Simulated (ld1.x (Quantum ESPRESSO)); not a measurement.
**Pseudopotential generation for Sr (Z = 38): TM, PBEsol, scalar-relativistic.**

ld1.x (Quantum ESPRESSO) 7.5 input, shortened:

```
&input
   title='Sr', zed=38., rel=1, dft='PBESOL', iswitch=3,
   config='[Kr] 4d0.5 5s1.5 5p0'
 /
 &inputp
   pseudotype=2, tm=.true., lloc=1,
   nlcc=.true., rcore=1.05
 /
3
4S  1  0   2.00   0.00  1.90  1.90  0.0
4D  3  2   0.50   0.00  3.85  3.85  0.0
4P  2  1   6.00   0.00  2.55  2.55  0.0
 &test
   configts(1)='4s2 4p6 4d0.5 5s1.5 5p0'
 /
```

Occupied shells without a wave of their own: 5s. They enter only through the test configuration that unscreens the potential, and ld1.x also counts them in the model core charge.

All-electron outer shells of the reference configuration (PBEsol, scalar-relativistic, ld1.x):

| shell | level (eV) | outermost node (bohr) | outermost maximum (bohr) |
| --- | --- | --- | --- |
| 3p | -255.29 | 0.19 | 0.43 |
| 3d | -127.40 | – | 0.38 |
| 4s | -40.28 | 0.59 | 1.19 |
| 4p | -22.26 | 0.61 | 1.33 |
| 5s | -3.38 | 1.65 | 3.72 |
| 5p | -1.21 | 1.97 | 4.95 |
| 4d | -1.04 | 0.65 | 2.17 |

(1) Estimate the cutoffs (Ry, on a coarse ladder) from which the occupation-weighted sum of valence levels, in a spherical-Bessel basis at the reference potential, stays within 10 and 1 mRy of its value at 400 Ry.

(2) What does a ghost test show?

(3) Which valence shell sets the plane-wave cutoff?

(4) Tests: 4s2 4p6 4d0 5s2 5p0; 4s2 4p6 4d0 5s1 5p0; 4s2 4p6 4d0 5s0 5p0; 4s2 4p5 4d0 5s2 5p0; 4s2 4p6 4d0 5s0 5p1; 4s2 4p6 4d0 5s0 5p2; 4s1 4p6 4d0 5s2 5p0. Which has the largest error in its energy relative to the reference configuration, and how large is it?

## Answers

(1) 35 Ry and 50 Ry.

(2) No extra level below or beside the all-electron valence levels (s, d, p, f tested).

(3) 4s: its level needs 45 Ry to come within 1 mRy, against 25 Ry for 5s.

(4) 4s2 4p6 4d0 5s0 5p0, with -974 meV (all-electron minus pseudo) on +15.64 eV.

ld1.x takes every shell without a wave as core, so the model core holds the 5s electrons as well and exchange and correlation see them twice. This cancels in the reference configuration, but the file is broken for other ones, and its errors say nothing about a proper core correction.

Time and hardware: the calculation behind this took 2 s of wall time on one thread (processor not recorded).
